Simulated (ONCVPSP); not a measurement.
## Building the ONCV potential for Pd (LDA (Perdew-Wang 92), fully relativistic).

ONCVPSP 4.0.1 was run on this input:

```
# ATOM AND REFERENCE CONFIGURATION
# atsym  z   nc   nv     iexc    psfile
  Pd 46.00    6    3  -001012      upf
#
#   n    l    f
    1    0    2.00
    2    0    2.00
    2    1    6.00
    3    0    2.00
    3    1    6.00
    3    2   10.00
    4    0    2.00
    4    1    6.00
    4    2   10.00
#
# PSEUDOPOTENTIAL AND OPTIMIZATION
# lmax
    2
#
#   l,   rc,      ep,       ncon, nbas, qcut
    0    1.10    0.00    3    6    7.30
    1    1.70    0.00    4    9    6.50
    2    1.60    0.00    4    8   10.80
#
# LOCAL POTENTIAL
# lloc, lpopt,  rc(5),   dvloc0
    4    5    0.80    0.00
#
# VANDERBILT-KLEINMAN-BYLANDER PROJECTORs
# l, nproj, debl
    0    1    2.10
    1    3    3.90
    2    2    3.00
#
# MODEL CORE CHARGE
# icmod, fcfact, rcfact
    0    0.00    0.00
#
# LOG DERIVATIVE ANALYSIS
# epsh1, epsh2, depsh
   -5.00    5.00    0.04
#
# OUTPUT GRID
# rlmax, drl
    6.00    0.01
#
# TEST CONFIGURATIONS
# ncnf
    4
# nvcnf
#   n    l    f
    3
    4    0    2.00
    4    1    6.00
    4    2    9.00
#
    3
    4    0    2.00
    4    1    6.00
    4    2    8.00
#
    3
    4    0    2.00
    4    1    6.00
    4    2    7.00
#
    3
    4    0    2.00
    4    1    5.00
    4    2   10.00
#
```

Command:

```bash
oncvpspr.x < Pd.dat > Pd.out
```

The program printed (shortened: citation, most of the input echo, consistency checks and plot data are left out):

```
ONCVPSP  (Optimized Norm-Conservinng Vanderbilt PSeudopotential)
relativistic version 4.0.1

#   n    l    f        energy (Ha)
    1    0    2.00    -8.8647190D+02
    2    0    2.00    -1.2942683D+02
    2    1    6.00    -1.1427713D+02    -1.2012602D+02
    3    0    2.00    -2.3317045D+01
    3    1    6.00    -1.8622434D+01    -1.9642122D+01
    3    2   10.00    -1.1886034D+01    -1.2089565D+01
    4    0    2.00    -3.1379624D+00
    4    1    6.00    -1.8352121D+00    -2.0004430D+00
    4    2   10.00    -1.5216585D-01    -1.6829637D-01

Reference configufation results
  iterations    33
  all-electron total energy (Ha)   -5.04218047D+03

Begin loop to  construct optimized pseudo wave functions
and semi-local pseudopoentials for all angular momenta

Calculating optimized projector #   1

 for l=   0

    Fraction of norm inside rc  0.715515
    Optimizing pswf for qcut=   7.29 a_B^-1,  ecut=  26.59 Ha
    Residual kinetic energy error=  3.20D-03 Ha

    Energy error per electron        Cutoff
         Ha          eV             Ha
         0.01000     0.27211       22.92
         0.00100     0.02721       61.28

   Wellstate for l =  1  n =  6 kap= -2
     eigenvalue =   2.0648
     asymptotic potential =   2.5648
     half-point radius =  3.2595

   Wellstate for l =  1  n =  8 kap= -2
     eigenvalue =   5.9648
     asymptotic potential =   6.4648
     half-point radius =  3.5164

Calculating optimized projector #   1

 for l=   1

    Fraction of norm inside rc  0.937113
    Optimizing pswf for qcut=   6.50 a_B^-1,  ecut=  21.15 Ha
    Residual kinetic energy error=  2.30D-05 Ha

    Energy error per electron        Cutoff
         Ha          eV             Ha
         0.01000     0.27211       13.36
         0.00100     0.02721       16.70
         0.00010     0.00272       19.52
         0.00001     0.00027       26.67

Calculating optimized projector #   2

 for l=   1

    Fraction of norm inside rc  0.129649
    Optimizing pswf for qcut=   6.50 a_B^-1,  ecut=  21.15 Ha
    Residual kinetic energy error=  1.90D-05 Ha

    Energy error per electron        Cutoff
         Ha          eV             Ha
         0.01000     0.27211       12.58
         0.00100     0.02721       16.20
         0.00010     0.00272       19.21
         0.00001     0.00027       27.52

Calculating optimized projector #   3

 for l=   1

    Fraction of norm inside rc  0.083162
    Optimizing pswf for qcut=   6.50 a_B^-1,  ecut=  21.15 Ha
    Residual kinetic energy error=  1.29D-04 Ha

    Energy error per electron        Cutoff
         Ha          eV             Ha
         0.01000     0.27211       13.77
         0.00100     0.02721       17.50
         0.00010     0.00272       22.97
         0.00001     0.00027       49.60

   Wellstate for l =  1  n =  6 kap=  1
     eigenvalue =   1.8996

   Wellstate for l =  1  n =  8 kap=  1
     eigenvalue =   5.9370

Calculating optimized projector #   1

 for l=   1

    Fraction of norm inside rc  0.948527
    Optimizing pswf for qcut=   6.50 a_B^-1,  ecut=  21.15 Ha
    Residual kinetic energy error=  4.53D-05 Ha

    Energy error per electron        Cutoff
         Ha          eV             Ha
         0.01000     0.27211       13.97
         0.00100     0.02721       17.34
         0.00010     0.00272       20.20
         0.00001     0.00027       41.87

Calculating optimized projector #   2

 for l=   1

    Fraction of norm inside rc  0.139034
    Optimizing pswf for qcut=   6.50 a_B^-1,  ecut=  21.15 Ha
    Residual kinetic energy error=  3.34D-05 Ha

    Energy error per electron        Cutoff
         Ha          eV             Ha
         0.01000     0.27211       13.26
         0.00100     0.02721       17.01
         0.00010     0.00272       19.90
         0.00001     0.00027       27.17

Calculating optimized projector #   3

 for l=   1

    Fraction of norm inside rc  0.084242
    Optimizing pswf for qcut=   6.50 a_B^-1,  ecut=  21.15 Ha
    Residual kinetic energy error=  2.30D-04 Ha

    Energy error per electron        Cutoff
         Ha          eV             Ha
         0.01000     0.27211       14.57
         0.00100     0.02721       18.75
         0.00010     0.00272       23.78
         0.00001     0.00027       47.57

   Wellstate for l =  2  n =  6 kap= -3
     eigenvalue =   2.8478
     asymptotic potential =   3.3478
     half-point radius =  3.2635

Calculating optimized projector #   1

 for l=   2

    Fraction of norm inside rc  0.603934
    Optimizing pswf for qcut=  10.81 a_B^-1,  ecut=  58.46 Ha
    Residual kinetic energy error=  3.15D-08 Ha

    Energy error per electron        Cutoff
         Ha          eV             Ha
         0.01000     0.27211       23.92
         0.00100     0.02721       31.82
         0.00010     0.00272       38.69
         0.00001     0.00027       44.68

Calculating optimized projector #   2

 for l=   2

    Fraction of norm inside rc  0.102279
    Optimizing pswf for qcut=  10.81 a_B^-1,  ecut=  58.46 Ha
    Residual kinetic energy error=  1.35D-08 Ha

    Energy error per electron        Cutoff
         Ha          eV             Ha
         0.01000     0.27211       24.34
         0.00100     0.02721       32.57
         0.00010     0.00272       39.93
         0.00001     0.00027       46.02

   Wellstate for l =  2  n =  6 kap=  2
     eigenvalue =   2.8317

Calculating optimized projector #   1

 for l=   2

    Fraction of norm inside rc  0.620247
    Optimizing pswf for qcut=  10.81 a_B^-1,  ecut=  58.46 Ha
    Residual kinetic energy error=  2.15D-08 Ha

    Energy error per electron        Cutoff
         Ha          eV             Ha
         0.01000     0.27211       24.40
         0.00100     0.02721       32.29
         0.00010     0.00272       39.22
         0.00001     0.00027       45.18

Calculating optimized projector #   2

 for l=   2

    Fraction of norm inside rc  0.103034
    Optimizing pswf for qcut=  10.81 a_B^-1,  ecut=  58.46 Ha
    Residual kinetic energy error=  1.64D-08 Ha

    Energy error per electron        Cutoff
         Ha          eV             Ha
         0.01000     0.27211       24.65
         0.00100     0.02721       32.97
         0.00010     0.00272       40.37
         0.00001     0.00027       46.38

Construct Vanderbilt / Kleinmman-Bylander projectors

B matrix Hermiticity error, ll=  1  kap= -2
   1   2   -5.2844D-04
   1   3   -7.7683D-04
   2   3   -2.6986D-04

  Orthonormal projector coefficients  1.7035E+01  3.2429E+00  3.6619E-01

B matrix Hermiticity error, ll=  1  kap=  1
   1   2   -5.6647D-04
   1   3   -8.2832D-04
   2   3   -2.7957D-04

  Orthonormal projector coefficients  1.6959E+01  3.1990E+00  2.6095E-01

B matrix Hermiticity error, ll=  2  kap= -3
   1   2   -3.1339D-04

  Orthonormal projector coefficients  8.4514E+00  9.8711E-01

B matrix Hermiticity error, ll=  2  kap=  2
   1   2   -3.2001D-04

  Orthonormal projector coefficients  8.4787E+00  1.0185E+00

 Orthonormal scalar projector coefficients, l =  1
  1.7004E+01  3.2242E+00  3.2970E-01  1.0733E-02  5.9825E-04  2.3028E-05

 Orthonormal spin-orbit projector coefficients, l =  1
 -5.1359E-01  3.7991E-01  2.1735E-01  7.3786E-02 -6.4707E-03 -1.0560E-03

 Orthonormal scalar projector coefficients, l =  2
  8.4616E+00  1.0001E+00  3.2044E-04  2.7640E-06

 Orthonormal spin-orbit projector coefficients, l =  2
 -7.6180E-02  4.6185E-02  6.6682E-03 -1.4198E-04

Pseudoatom total energy -127.921633

Diagnostic tests using Vanderbilt-Kleinman-Bylander pseudopotentials
  relativistic with J = L +/- 1/2 projectors

   l  kap   rcore       rmatch      e in        delta e    norm test   slope test

   0  -1   1.1028616   1.1363469  -3.1379624   0.0001024   1.0000055   1.0000962

   1  -2   1.7067645   1.7585856  -1.8352121   0.0000012   1.0001759   1.0001786
   1   1   1.7067645   1.7585856  -2.0004430   0.0000037   1.0001884   1.0001821
   1  -2   1.7067645   1.7585856   2.0647879   0.0000506   1.0002460   1.0002460
   1   1   1.7067645   1.7585856   2.0370250   0.0000516   1.0002379   1.0002379
   1  -2   1.7067645   1.7585856   5.9647879   0.0000273   1.0005014   1.0005014
   1   1   1.7067645   1.7585856   5.9429889   0.0000251   1.0005049   1.0005049

   2  -3   1.6076585   1.6564705  -0.1521659  -0.0000034   1.0000759   1.0001079
   2   2   1.6076585   1.6564705  -0.1682964   0.0000084   1.0000850   1.0000734
   2  -3   1.6076585   1.6564705   2.8478342   0.0000673   1.0002990   1.0002990
   2   2   1.6076585   1.6564705   2.8410416   0.0000742   1.0002963   1.0002963

Diagnostic tests using Vanderbilt-Kleinman-Bylander pseudopotentials
  relativistic with scalar and spin-orbit non-local projectors

   l  kap   rcore       rmatch      e in        delta e    norm test   slope test

   0  -1   1.1028616   1.1363469  -3.1379624   0.0001024   1.0000055   1.0000962

   1  -2   1.7067645   1.7585856  -1.8352121  -0.0003525   1.0003417   1.0002174
   1   1   1.7067645   1.7585856  -2.0004430  -0.0003551   1.0003529   1.0002308
   1  -2   1.7067645   1.7585856   2.0647879  -0.0000816   1.0001988   1.0001988
   1   1   1.7067645   1.7585856   2.0370250  -0.0000417   1.0001985   1.0001985
   1  -2   1.7067645   1.7585856   5.9647879  -0.0000299   1.0005438   1.0005438
   1   1   1.7067645   1.7585856   5.9429889  -0.0000762   1.0005643   1.0005643

   2  -3   1.6076585   1.6564705  -0.1521659  -0.0000586   1.0000722   0.9999456
   2   2   1.6076585   1.6564705  -0.1682964  -0.0000483   1.0000839   0.9999228
   2  -3   1.6076585   1.6564705   2.8478342   0.0000314   1.0002822   1.0002822
   2   2   1.6076585   1.6564705   2.8410416   0.0000410   1.0002800   1.0002800

Ghost test for J = L + 1/2

 Testing for bound ghosts
   n   l    E NL Schr. Eq   E Basis Diag.   E Cutoff

       0                       -5.113659     63.57  WARNING - GHOST(-)
   1   0       -3.137860       -3.137541     63.57

   2   1       -1.835211       -1.835209    172.33

   3   2       -0.152169       -0.146215    133.24

 Testing for highly-localized positive-energy ghosts
       l    <radius>/rc     E Basis Diag.   E Cutoff

Ghost test for J = L - 1/2

 Testing for bound ghosts
   n   l    E NL Schr. Eq   E Basis Diag.   E Cutoff

       0                       -5.113659     63.57  WARNING - GHOST(-)
   1   0       -3.137860       -3.137541     63.57

   2   1       -2.000439       -2.000438    172.33

   3   2       -0.168288       -0.163080    133.24

 Testing for highly-localized positive-energy ghosts
       l    <radius>/rc     E Basis Diag.   E Cutoff

Test configuration 0

   n   l kap    f        eae           eps        diff
   1   0  -1  2.0000 -886.47189619
   2   0  -1  2.0000 -129.42683161
   2   1  -2  4.0000 -114.27713379
   2   1   1  2.0000 -120.12602020
   3   0  -1  2.0000  -23.31704543
   3   1  -2  4.0000  -18.62243425
   3   1   1  2.0000  -19.64212164
   3   2  -3  6.0000  -11.88603409
   3   2   2  4.0000  -12.08956527
   4   0  -1  2.0000   -3.13796237   -3.13785993    1.02E-04
   4   1  -2  4.0000   -1.83521208   -1.83521083    1.25E-06
   4   1   1  2.0000   -2.00044296   -2.00043921    3.74E-06
   4   2  -3  6.0000   -0.15216585   -0.15216926   -3.41E-06
   4   2   2  4.0000   -0.16829637   -0.16828801    8.36E-06

    Total energies and differences
      AE_ref= -5.04218047E+03  AE_tst= -5.04218047E+03  dif=  0.00E+00
      PS_ref= -1.27921633E+02  PS_tst= -1.27921633E+02  dif= -6.25E-13
      PSP excitation error=  6.25E-13

Test configuration 1

   n   l kap    f        eae           eps        diff
   1   0  -1  2.0000 -886.88896992
   2   0  -1  2.0000 -129.84607670
   2   1  -2  4.0000 -114.69617195
   2   1   1  2.0000 -120.54499042
   3   0  -1  2.0000  -23.73664991
   3   1  -2  4.0000  -19.04204154
   3   1   1  2.0000  -20.06170867
   3   2  -3  6.0000  -12.30572982
   3   2   2  4.0000  -12.50925670
   4   0  -1  2.0000   -3.55495419   -3.55469366    2.61E-04
   4   1  -2  4.0000   -2.24889444   -2.24880890    8.55E-05
   4   1   1  2.0000   -2.41511274   -2.41498846    1.24E-04
   4   2  -3  5.4000   -0.54004260   -0.54004704   -4.44E-06
   4   2   2  3.6000   -0.55783023   -0.55781856    1.17E-05

    Total energies and differences
      AE_ref= -5.04218047E+03  AE_tst= -5.04183533E+03  dif=  3.45E-01
      PS_ref= -1.27921633E+02  PS_tst= -1.27576497E+02  dif=  3.45E-01
      PSP excitation error=  1.14E-06

Test configuration 2

   n   l kap    f        eae           eps        diff
   1   0  -1  2.0000 -887.40501310
   2   0  -1  2.0000 -130.36637192
   2   1  -2  4.0000 -115.21615810
   2   1   1  2.0000 -121.06486903
   3   0  -1  2.0000  -24.25453192
   3   1  -2  4.0000  -19.55988861
   3   1   1  2.0000  -20.57965097
   3   2  -3  6.0000  -12.82411405
   3   2   2  4.0000  -13.02767823
   4   0  -1  2.0000   -4.06053986   -4.05999331    5.47E-04
   4   1  -2  4.0000   -2.74778018   -2.74767589    1.04E-04
   4   1   1  2.0000   -2.91599830   -2.91574760    2.51E-04
   4   2  -3  4.8000   -1.00555168   -1.00549031    6.14E-05
   4   2   2  3.2000   -1.02508962   -1.02500213    8.75E-05

    Total energies and differences
      AE_ref= -5.04218047E+03  AE_tst= -5.04106054E+03  dif=  1.12E+00
      PS_ref= -1.27921633E+02  PS_tst= -1.26801733E+02  dif=  1.12E+00
      PSP excitation error=  2.66E-05

Test configuration 3

psatom_r: WARNING lschvkbb convergence error n,l,kap,iter=   3   2  -3

ea(ii),et,emin,emax -1.521693E-01 -1.673862E-01 -1.673862E-01 -1.673862E-01
run_config_r: WARNING for fully non-local PS atom,
 WARNING no output for configuration 4

Test configuration 4

   n   l kap    f        eae           eps        diff
   1   0  -1  2.0000 -887.03045721
   2   0  -1  2.0000 -129.94140865
   2   1  -2  4.0000 -114.79585409
   2   1   1  2.0000 -120.64608554
   3   0  -1  2.0000  -23.82702301
   3   1  -2  4.0000  -19.13243778
   3   1   1  2.0000  -20.15247784
   3   2  -3  6.0000  -12.39399568
   3   2   2  4.0000  -12.59759579
   4   0  -1  2.0000   -3.60790693   -3.61055163   -2.64E-03
   4   1  -2  3.3333   -2.29526619   -2.29791589   -2.65E-03
   4   1   1  1.6667   -2.46351912   -2.46624378   -2.72E-03
   4   2  -3  6.0000   -0.56929773   -0.56925149    4.62E-05
   4   2   2  4.0000   -0.58782384   -0.58780954    1.43E-05

    Total energies and differences
      AE_ref= -5.04218047E+03  AE_tst= -5.04006933E+03  dif=  2.11E+00
      PS_ref= -1.27921633E+02  PS_tst= -1.25809195E+02  dif=  2.11E+00
      PSP excitation error= -1.30E-03
```

Note: ghosts flagged at negative energy: s at -139.1 eV; no localised positive-energy state flagged. A true bound ghost makes a file unfit for plane-wave use.

The run took about 6.8 s on one core of a shared server CPU.
